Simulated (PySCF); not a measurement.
Family: organo-tetrel cages (RE)4S6. All species are isolated molecules in the gas phase. Each species was relaxed from one start; no search for lower structures was made at this level. In the def2 sets, heavy atoms carry core potentials.

The S1 excitation (TDA) from two functionals at the same geometries (PBE-D3(BJ)/def2-SVP), both in PySCF: PBE-D3(BJ)/def2-SVP and PBE0-D3(BJ)/def2-SVP. Excitations are Tamm–Dancoff values on a coarser integration grid. The basis has no diffuse functions, so Rydberg states are missing or too high.

```tsv
species	PBE-D3(BJ)/def2-SVP (eV)	PBE0-D3(BJ)/def2-SVP (eV)
(CH3Si)4S6	4.43	5.04
(C6H5Si)4S6	3.89	4.96
(CH3Sn)4S6	3.31	4.08
(C6H5Sn)4S6	3.22	4.01
```

Over these rows, drawn at random from the members with no instability flagged (it was tested for open shells, ions and some series alone), PBE minus PBE0-D3(BJ): mean -0.81 eV, from -1.07 eV to -0.62 eV.
